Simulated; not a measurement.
Bh, configuration [Rn] 5f14 6d5 7s2 (the NIST ground configuration).

All-electron calculation, non-relativistic Kohn-Sham, LDA (Slater exchange, Perdew-Wang correlation), spin-polarised, spherical densities, point nucleus; open shells are filled with parallel spins first (spin-orbit coupling, left out, can overturn this in heavy ions); relativity is left out, which matters for an element this heavy. Program: a radial shooting solver on a logarithmic mesh with Libxc functionals.

Energy parts (hartree):
total: -36727.4027
kinetic: 36718.8011
electron-nucleus: -87129.9452
Hartree: 14229.8661
exchange-correlation: -546.1246

Orbitals (lengths in bohr, moments of r in powers of bohr):
orbital  occ.  eigenvalue (hartree)      <r>
1s up       1             -5049.349  0.01412
1s down     1             -5049.349  0.01412
2s up       1             -903.1603  0.05877
2s down     1             -903.1549  0.05878
2p up       3             -878.4122  0.04947
2p down     3             -878.4078  0.04947
3s up       1             -239.2749   0.1447
3s down     1             -239.2724   0.1447
3p up       3             -226.7098   0.1367
3p down     3             -226.7075   0.1367
3d up       5             -203.1467   0.1177
3d down     5             -203.1433   0.1177
4s up       1             -65.41187   0.3008
4s down     1             -65.40801   0.3008
4p up       3             -59.29538   0.2980
4p down     3             -59.29136   0.2980
4d up       5             -47.78547   0.2896
4d down     5             -47.78091   0.2896
4f up       7             -31.58721   0.2687
4f down     7             -31.58297   0.2687
5s up       1             -15.08312   0.5956
5s down     1             -15.07489   0.5955
5p up       3             -12.47800   0.6122
5p down     3             -12.46955   0.6121
5d up       5              -7.77633   0.6543
5d down     5              -7.76653   0.6539
6s up       1              -2.24411    1.303
6s down     1              -2.17280    1.295
5f up       7              -1.92769   0.7901
5f down     7              -1.90875   0.7860
6p up       3              -1.45848    1.438
6p down     3              -1.37729    1.429
6d up       5              -0.31083    2.022
6d down     0              -0.22222    2.095
7s up       1              -0.18719    3.598
7s down     1              -0.14943    3.892

The highest occupied level is 7s down at -4.066 eV. The configuration is held as typed, so some empty levels lie below it. The spin density at the nucleus is -0.014 e/bohr^3 (1s -0.059, 2s -0.067, 3s -0.128, 4s -0.049, 5s 0.109, 6s -3.802, 7s 3.982). Spin moment in Bohr magnetons: 5.

Cost: the calculation behind this took 0.38 s of wall time on one thread (processor not recorded).
